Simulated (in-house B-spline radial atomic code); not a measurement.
LDA exchange-only excitations of Th⁴⁺

Method: LDA exchange-only. Computed with an all-electron radial atomic-structure program (B-spline basis): linear response of the closed shell [Xe] 4f14 5d10 6s2 6p6 with the functional's adiabatic kernel; scalar-relativistic (spin-free one-electron X2C), finite nucleus, no spin-orbit coupling, no double excitations, S, P, D and F terms only; shells from n = 4 respond. Only terms of natural parity with L up to 3 were computed.

Spin-orbit coupling is strong here, so these LS terms don't match observed levels.

Command:
```bash
python run_td.py task.json out
```
Settings (radii: box in bohr, nucleus in fm):
```
Z                        90
electrons                86
configuration            [Xe] 4f14 5d10 6s2 6p6
hamiltonian              x2c
method                   lda,
box_radius               19.1
rms_radius               5.7848
intervals                70
```

Run time, properties included: 2.1 s on 1 thread of Intel(R) Xeon(R) 6975P-C (Granite Rapids), with other jobs on the host.

The lowest states, in the order of their Tamm-Dancoff energies; the method's threshold (minus the highest occupied level) is 53.83 eV. Labels give the largest channel, * marks a mixed state, and oscillator strengths are full-response dipole values. Semilocal kernels can invert the small singlet-triplet splittings of Rydberg terms. Energies in eV:

```tsv
state	full response	Tamm-Dancoff	oscillator strength
6p → 5f 3D	18.157	18.215	-
6p → 5f 1D	21.456	21.698	-
6p → 6d 3P	21.944	22.012	-
6p → 6d 3F	22.497	22.547	-
6p → 6d 1F	?	?	-
6p → 7s 3P	25.235	25.244	-
6p → 7s 1P	25.616	25.665	0.0794
6p → 6d 1P	27.897	28.602	6.5
6p → 7p 3S	?	?	-
6p → 7p 3D	31.72	31.72	-
6p → 7p 1D	32.06	32.07	-
6p → 7p 1S	33.41	33.54	-
6p → 7d 3P	38.92	38.93	-
6p → 7d 3F	39.04	39.05	-
6p → 8s 3P	39.17	39.17	-
6p → 6f 3D	39.26	39.27	-
```

Question: Where does 6p → 6d 1F lie?

Answer: At 23.936 eV in full response, 23.965 eV in Tamm-Dancoff.

Question: Where does 6p → 7p 3S lie?

Answer: At 31.19 eV in full response, 31.21 eV in Tamm-Dancoff.

Question: How large is the singlet-triplet splitting of 6p → 5f (D terms) in Tamm-Dancoff?

Answer: 3.48 eV, from the unrounded values.

Question: What polarisabilities and dispersion coefficient does the method give?

Answer: Dipole 7.704 bohr³, quadrupole 29.02 bohr⁵, C6 55.15 hartree·bohr⁶ for two such species.
